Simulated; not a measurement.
Reactions of H4S2Si (`S[SiH2]S`).

Program: an electronic-structure code. Geometries: PBE0-D4/def2-TZVP. ΔE: electronic, gas phase. CBS: MP2 limit from def2 TZ/QZ plus the TZ coupled-cluster correction, frozen cores. This one scheme is used for every species. Functionals use def2-TZVPP. For Ga outer-core shells are correlated without core-valence functions, which leaves a few kJ/mol of doubt a bond. Scalar relativity is left out up to krypton. Each species was taken in one conformer, which may not be the lowest. Close contacts that the SMILES don't draw, and that count in the energies: S···Ga 2.84 Å in `[CH3][GaH][SiH2]S`; H···Al 2.00 Å in `N[SiH2][AlH][S][SiH3]`; S···Al 2.50 Å in `N[SiH2][AlH][SiH2]S`.

```csv
reaction,CCSD(T)/CBS(def2) (kJ/mol)
`S[SiH2]S` + `FC1O[SiH2][SiH2]1` → `F[SiH](S)S` + `C1O[SiH2][SiH2]1`,?
`S[SiH2]S` + `FB(S)[SiH2][SiH3]` → `S[SiH](S)S` + `FB[SiH2][SiH3]`,?
`S[SiH2]S` + `[CH3][GaH2]` → `[CH3][GaH][SiH2]S` + H₂S,?
`S[SiH2]S` + silanol → `[SiH3]O[SiH2]S` + H₂S,-60
`S[SiH2]S` + `N[SiH2][AlH][S][SiH3]` → `N[SiH2][AlH][SiH2]S` + `[SiH3]SS`,210
`S[SiH2]S` + `C=NC` → `C/N=C\[SiH2]S` + H₂S,76
`S[SiH2]S` + `O[SiH2][SiH3]` → `[SiH3][SiH2]O[SiH2]S` + H₂S,-62
`S[SiH2]S` + `C[C@@H](F)[C@@H]1BC1` → `S[SiH2]C1BC1` + `CC(F)S`,52
`S[SiH2]S` + `BOCF` → `FCOB[SiH2]S` + H₂S,82
```

Question: Fill in the missing values. (Best estimate.)

Answer: Computed: `S[SiH2]S` + `FC1O[SiH2][SiH2]1` → `F[SiH](S)S` + `C1O[SiH2][SiH2]1`: -201.4 kJ/mol; `S[SiH2]S` + `FB(S)[SiH2][SiH3]` → `S[SiH](S)S` + `FB[SiH2][SiH3]`: +21.7 kJ/mol; `S[SiH2]S` + `[CH3][GaH2]` → `[CH3][GaH][SiH2]S` + H₂S: +40.8 kJ/mol.

Largest T1 diagnostic: 0.015, for `FB(S)[SiH2][SiH3]`.

Wall times of runs on species here (3 to 14 atoms): PBE0-D4/def2-TZVPP single point (24 runs), 0.25 to 7 s each on 2 to 4 threads, plus one NVIDIA H100 GPU for one of the runs; CCSD(T)/def2-TZVPP single point (24 runs), 0.3 s to 17 min each on 2 to 4 threads, plus one NVIDIA H100 GPU for 3 of the runs. They ran on various AMD EPYC, Arm Neoverse and Intel Xeon processors (where recorded). Some hosts and some GPUs were shared, and the program was a development build.
